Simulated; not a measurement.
Values are calculated unless marked as measured or tabulated.
Species: the magnesium ion Mg4+. Configuration: 2s2 2p4 3s2 (not the ground configuration). Level of theory: non-relativistic Kohn-Sham, PBE, spin-polarised, spherical densities, point nucleus; open shells are filled with parallel spins first (a radial shooting solver on a logarithmic mesh with Libxc functionals).

Normalised radial functions P(r) = r R(r), r in bohr:

| r | 2s down | 3s down | 3p up |
|---|---|---|---|
| 0.01465 | 0.3065 | 0.1220 | 0.0065 |
| 0.01833 | 0.3660 | 0.1456 | 0.0099 |
| 0.02312 | 0.4339 | 0.1726 | 0.0153 |
| 0.02892 | 0.5031 | 0.2000 | 0.0231 |
| 0.03648 | 0.5731 | 0.2276 | 0.0351 |
| 0.04563 | 0.6311 | 0.2501 | 0.0519 |
| 0.05755 | 0.6686 | 0.2641 | 0.0768 |
| 0.072 | 0.6669 | 0.2618 | 0.1101 |
| 0.0908 | 0.6054 | 0.2347 | 0.1561 |
| 0.1136 | 0.4684 | 0.1764 | 0.2124 |
| 0.1433 | 0.2314 | 0.0770 | 0.2816 |
| 0.1792 | -0.0885 | -0.0552 | 0.3525 |
| 0.226 | -0.4877 | -0.2155 | 0.4167 |
| 0.2828 | -0.8824 | -0.3633 | 0.4494 |
| 0.3566 | -1.2143 | -0.4614 | 0.4256 |
| 0.4461 | -1.3759 | -0.4519 | 0.3223 |
| 0.5626 | -1.3278 | -0.2969 | 0.1196 |
| 0.7039 | -1.0923 | -0.0112 | -0.1540 |
| 0.8877 | -0.7434 | 0.3624 | -0.4670 |
| 1.111 | -0.4184 | 0.6904 | -0.7219 |
| 1.401 | -0.1809 | 0.8772 | -0.8551 |
| 1.752 | -0.0601 | 0.8337 | -0.8044 |
| 2.21 | -0.0131 | 0.5993 | -0.5931 |
| 2.765 | -0.0019 | 0.3292 | -0.3431 |
| 3.486 | -0.0001 | 0.1260 | -0.1423 |
| 4.362 | 0.0000 | 0.0333 | -0.0418 |
| 5.501 | 0.0000 | 0.0051 | -0.0073 |

2s down: eigenvalue -210.92 eV, 1 radial node at r = 0.169 bohr, <r> = 0.576 bohr, 90 % of the charge inside 0.896 bohr. 3s down: eigenvalue -58.564 eV, 2 radial nodes at r = 0.164, 0.709 bohr, <r> = 1.65 bohr, 90 % of the charge inside 2.41 bohr. 3p up (empty): eigenvalue -52.063 eV, 1 radial node at r = 0.624 bohr, <r> = 1.65 bohr, 90 % of the charge inside 2.45 bohr.

Time and hardware: the run behind this took 0.11 s of wall time on one thread (processor not recorded).
